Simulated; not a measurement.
Species: Es XIV. Configuration: [Hg] 5f4 6p2.

All-electron calculation, scalar-relativistic Kohn-Sham, PBE, spin-unpolarised, spherical densities, point nucleus. Program: a radial shooting solver on a logarithmic mesh with Libxc functionals.

Energy parts (eV):
part                       energy
total                  -919283.36
kinetic                1123468.32
electron-nucleus      -2345353.48
Hartree                 317043.77
exchange-correlation    -14441.97

Orbitals (lengths in bohr, moments of r in powers of bohr; r(90%) holds 90 % of the orbital's charge):
[
 {"orbital": "1s", "occ.": "2", "eigenvalue (eV)": "-139620.4", "r(90%)": "0.0227"},
 {"orbital": "2s", "occ.": "2", "eigenvalue (eV)": "-27064.57", "r(90%)": "0.0801"},
 {"orbital": "2p", "occ.": "6", "eigenvalue (eV)": "-21846.05", "r(90%)": "0.0799"},
 {"orbital": "3s", "occ.": "2", "eigenvalue (eV)": "-7172.072", "r(90%)": "0.194"},
 {"orbital": "3p", "occ.": "6", "eigenvalue (eV)": "-5749.627", "r(90%)": "0.207"},
 {"orbital": "3d", "occ.": "10", "eigenvalue (eV)": "-4664.669", "r(90%)": "0.195"},
 {"orbital": "4s", "occ.": "2", "eigenvalue (eV)": "-2081.098", "r(90%)": "0.405"},
 {"orbital": "4p", "occ.": "6", "eigenvalue (eV)": "-1618.165", "r(90%)": "0.445"},
 {"orbital": "4d", "occ.": "10", "eigenvalue (eV)": "-1204.721", "r(90%)": "0.471"},
 {"orbital": "4f", "occ.": "14", "eigenvalue (eV)": "-784.4959", "r(90%)": "0.475"},
 {"orbital": "5s", "occ.": "2", "eigenvalue (eV)": "-658.3328", "r(90%)": "0.806"},
 {"orbital": "5p", "occ.": "6", "eigenvalue (eV)": "-508.3376", "r(90%)": "0.913"},
 {"orbital": "5d", "occ.": "10", "eigenvalue (eV)": "-363.7436", "r(90%)": "1.05"},
 {"orbital": "5f", "occ.": "4", "eigenvalue (eV)": "-224.7711", "r(90%)": "1.31"},
 {"orbital": "6s", "occ.": "2", "eigenvalue (eV)": "-265.0861", "r(90%)": "1.55"},
 {"orbital": "6p", "occ.": "2", "eigenvalue (eV)": "-216.9214", "r(90%)": "1.78"},
 {"orbital": "6d", "occ.": "0", "eigenvalue (eV)": "-167.7450", "r(90%)": "2.09"},
 {"orbital": "7s", "occ.": "0", "eigenvalue (eV)": "-143.9032", "r(90%)": "2.65"}
]

The highest occupied level is 6p at -216.92 eV. Summed over all electrons, <r^2> = 23.47 bohr^2, which gives a Langevin (diamagnetic) susceptibility term of -18.6 x 10^-6 cm^3/mol.

Timing: the run behind this took 0.2 s on one thread (processor not recorded).
